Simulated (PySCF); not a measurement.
Bonds (- single, = double, # triple, : aromatic): C1-N2, N2:C3, C3:C4, C4:C5, C5:C6, C6:C7, C7:C8, C8:C9, C9:C10, C10:N2, C10:C5. C1 carries H11, H12, H13; C3 carries H14; C4 carries H15; C6 carries H16; C7 carries H17; C8 carries H18; C9 carries H19.

Geometry: PBE0-D3(BJ)/def2-SVP; GIAO shifts from PySCF 2.14, gas phase, non-relativistic, averaged over equivalent atoms.

At PBE0/pcSseg-1 (215 basis functions, 45 s wall time on 1 thread of an Arm Neoverse V1, shared host):
| atoms | δ (ppm) |
| --- | --- |
| C10 | 139.5 |
| C5 | 133.6 |
| C3 | 132.7 |
| C8 | 126.7 |
| C6 | 126.6 |
| C7 | 125.0 |
| C9 | 112.4 |
| C4 | 106.2 |
| C1 | 33.4 |
| N2 | 151.1 |
| H16 | 7.77 |
| H18 | 7.35 |
| H17 | 7.30 |
| H19 | 7.29 |
| H14 | 6.82 |
| H15 | 6.60 |
| H11/H12/H13 | 3.66 |

Scale: TMS for ¹³C (σref 184.41) and ¹H (σref 31.27); NH3 for ¹⁵N (σref 265.67) (reference shieldings calculated alike).

Estimate the result of repeating the calculation with HF/pcSseg-1.

Answers


| atoms | δ at HF/pcSseg-1 | change |
| --- | --- | --- |
| C10 | 144.4 | +4.9 |
| C5 | 134.4 | +0.8 |
| C3 | 138.5 | +5.8 |
| C8 | 131.0 | +4.3 |
| C6 | 130.3 | +3.7 |
| C7 | 125.8 | +0.8 |
| C9 | 114.5 | +2.1 |
| C4 | 106.0 | -0.2 |
| C1 | 31.4 | -2.0 |
| N2 | 128.8 | -22.3 |
| H16 | 7.96 | +0.19 |
| H18 | 7.50 | +0.15 |
| H17 | 7.31 | +0.01 |
| H19 | 7.43 | +0.14 |
| H14 | 7.11 | +0.29 |
| H15 | 6.74 | +0.14 |
| H11/H12/H13 | 3.58 | -0.08 |

Chemical shifts δ = σref − σ; ¹³C (σref 190.85) and ¹H (σref 31.69) vs TMS; NH3 for ¹⁵N (σref 265.72), all at this level.

The largest change is at N2 (pyrrole-type ring nitrogen). Cost: 215 basis functions, 24 s wall time on 1 thread of an Arm Neoverse V1, shared host. The order of the carbon signals changes between the two levels.

Experimental scales use liquid or dissolved standards, which lie at an offset from isolated NH3 (liquid NH3: subtract about 20 ppm). Unscaled 15N shifts of sp2 nitrogen come out 20 to 40 ppm too high even then.
